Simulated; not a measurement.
All-electron atom: Ce II in [Kr] 4d10 4f1 5s1 5p6 5d2 6p1 (not the ground configuration). All-electron calculation, scalar-relativistic Kohn-Sham, exchange-only LDA, spin-polarised, spherical densities, point nucleus; open shells are filled with parallel spins first (spin-orbit coupling, left out, can overturn this in heavy ions). Program: a radial shooting solver on a logarithmic mesh with Libxc functionals.

X-ray form factor f0, the Fourier transform of the density (f0(0) = 57):

| sin(theta)/lambda (1/angstrom) | f0 (electrons) |
|---|---|
| 0.05 | 55.710 |
| 0.1 | 52.773 |
| 0.15 | 49.415 |
| 0.2 | 46.071 |
| 0.25 | 42.898 |
| 0.3 | 40.008 |
| 0.4 | 35.144 |
| 0.5 | 31.194 |
| 0.6 | 27.816 |
| 0.8 | 22.451 |
| 1 | 18.852 |
| 1.25 | 15.962 |
| 1.5 | 13.734 |
| 2 | 9.829 |

Timing: the run behind this took 0.38 s (wall time) on one thread (processor not recorded).
